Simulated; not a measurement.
The numbers below are computed, except where a source is named.
All-electron atom: the bromine ion Br21+ in [Ne] 3s2 4s2 (not the ground configuration).

Code: a radial shooting solver on a logarithmic mesh with Libxc functionals. Model: scalar-relativistic Kohn-Sham, MS2 meta-GGA, spin-unpolarised, spherical densities, finite nucleus; meta-GGA in the generalised Kohn-Sham scheme; Fermi nuclear charge, rms radius 4.1629 fm.

Energy parts (eV):
part                       energy
total                  -62824.314
kinetic                 64373.759
electron-nucleus      -137112.279
Hartree                 11607.334
exchange-correlation    -1693.128

Orbitals (lengths in bohr, moments of r in powers of bohr; <r^-3> diverges for s and p1/2):
1s: occ. 2; eigenvalue (eV) -14313.98; <r^4> 0.00001556; <r^2> 0.002456
2s: occ. 2; eigenvalue (eV) -2675.391; <r^4> 0.002825; <r^2> 0.04077
2p: occ. 6; eigenvalue (eV) -2473.312; <r^4> 0.002027; <r^-3> 1393; <r^2> 0.03217
3s: occ. 2; eigenvalue (eV) -983.6148; <r^4> 0.08860; <r^2> 0.2459
4s: occ. 2; eigenvalue (eV) -501.4995; <r^4> 1.070; <r^2> 0.8845

The highest occupied level is 4s at -501.50 eV. The electron density at the nucleus is 4.573e+04 e/bohr^3 (large components only). Summed over all electrons, <r^2> = 2.540 bohr^2, which gives a Langevin (diamagnetic) susceptibility term of -2.01 x 10^-6 cm^3/mol.

The calculation behind this took 0.06 s of wall time on one thread (processor not recorded).
